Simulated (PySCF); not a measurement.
Choosing a molecule for a target property.

All species are isolated and taken at one optimised geometry, non-relativistic unless stated. Electronic properties by PySCF.

Dipoles, sizes and rotational constants follow the conformer. The torsions of the flexible species, by atom-mapped SMILES:
- `[CH:1]#[C:2]/[CH:3]=[CH:4]/[CH2:5]/[CH:6]=[CH:7]/[Cl:8]`: C3–C4–C5–C6 -117°, C4–C5–C6–C7 -116°
- `[CH3:1][S:2][c:3]1[n:4][n:5][c:6]([CH3:7])[s:8]1`: C1–S2–C3–N4 0°
- `[O:1]=[CH:2][C@H:3]1[CH2:4][O:5]1`: O1–C2–C3–C4 133°
- `[CH:1]#[C:2][c:3]1[cH:4][cH:5][c:6]([C:7](=[O:8])[Cl:9])[s:10]1`: C5–C6–C7–O8 180°

**Question.** Wanted: lowest singlet excitation between 4.3 eV and 5 eV (TDDFT PBE0/def2-SVPD) and smallest rotational constant above 2 GHz (GFN2-xTB), at GFN2-xTB geometries. Which candidate meets both?
A. `O=C1CCO1`
B. `CSC1=NN=C(C)S1`
C. `O=C[C@H]1CO1`
D. `C#C/C=C/C/C=C/Cl`
E. `O=C1COC1`

**Answer.** E. Computed values:
```csv
species,lowest singlet excitation,smallest rotational constant
O=C[C@H]1CO1,4.21 eV,3.152 GHz
O=C1COC1,4.40 eV,3.743 GHz
CSC1=NN=C(C)S1,4.80 eV,0.758 GHz
C#C/C=C/C/C=C/Cl,5.24 eV,0.461 GHz
O=C1CCO1,6.02 eV,3.922 GHz
```

**Question.** Wanted: dipole moment between 1.2 D and 2 D (PBE0/def2-SVPD) and static isotropic polarisability below 104 au (PBE0/def2-SVPD), at GFN2-xTB geometries. Which candidate meets both?
A. `C1(COC1)=O`
B. `C#C/C=C/C/C=C/Cl`
C. `C#CC1=CC=C(C(=O)Cl)S1`
D. `CSC1=NN=C(C)S1`
E. `Cc1ccc(Cl)cc1`

**Answer.** D. Computed values:
```csv
species,dipole moment,static isotropic polarisability
C1(COC1)=O,1.07 D,40.8 au
CSC1=NN=C(C)S1,1.27 D,102.5 au
C#C/C=C/C/C=C/Cl,1.48 D,105.5 au
Cc1ccc(Cl)cc1,2.29 D,94.5 au
C#CC1=CC=C(C(=O)Cl)S1,4.45 D,127.4 au
```

**Question.** Wanted: HOMO energy between -7.2 eV and -7 eV (PBE0/def2-SVPD) and electronic spatial extent ⟨r²⟩ about the centre of nuclear charge above 1000 bohr² (PBE0/def2-SVPD), at GFN2-xTB geometries. Which candidate meets both?
A. `C#C/C=C/C/C=C/Cl`
B. `C#CC1=CC=C(C(=O)Cl)S1`
C. `C1(COC1)=O`
D. `Cc1ccc(Cl)cc1`
E. `CSC1=NN=C(C)S1`

**Answer.** A. Computed values:
```csv
species,HOMO energy,electronic spatial extent ⟨r²⟩ about the centre of nuclear charge
C1(COC1)=O,-7.90 eV,342 bohr²
C#CC1=CC=C(C(=O)Cl)S1,-7.42 eV,2209 bohr²
C#C/C=C/C/C=C/Cl,-7.05 eV,2198 bohr²
Cc1ccc(Cl)cc1,-6.93 eV,1311 bohr²
CSC1=NN=C(C)S1,-6.67 eV,1473 bohr²
```

**Question.** Wanted: lowest triplet excitation (Tamm–Dancoff) below 3.5 eV (TDA PBE0/def2-SVPD) and HOMO–LUMO gap below 5.7 eV (PBE0/def2-SVPD), at GFN2-xTB geometries. Which candidate meets both?
A. `CSc1nnc(C)s1`
B. `C#C/C=C/C/C=C/Cl`
C. `C#CC1=CC=C(C(=O)Cl)S1`
D. `CC1=CC=C(Cl)C=C1`
E. `O=C1COC1`
F. `O=C1CCO1`

**Answer.** C. Computed values:
| species | lowest triplet excitation (Tamm–Dancoff) | HOMO–LUMO gap |
| --- | --- | --- |
| C#CC1=CC=C(C(=O)Cl)S1 | 2.61 eV | 4.55 eV |
| C#C/C=C/C/C=C/Cl | 3.38 eV | 5.89 eV |
| CSc1nnc(C)s1 | 3.57 eV | 5.60 eV |
| O=C1COC1 | 3.80 eV | 6.69 eV |
| CC1=CC=C(Cl)C=C1 | 3.97 eV | 6.37 eV |
| O=C1CCO1 | 5.47 eV | 8.34 eV |

Time and hardware: 7 timed runs behind this (TDDFT PBE0/def2-SVPD; inputs of 9 to 15 atoms) needed 9.2 s to 2.3 min of wall time each (median 35 s), on one thread of Arm Neoverse V1 (where recorded). Some hosts were shared with other jobs.
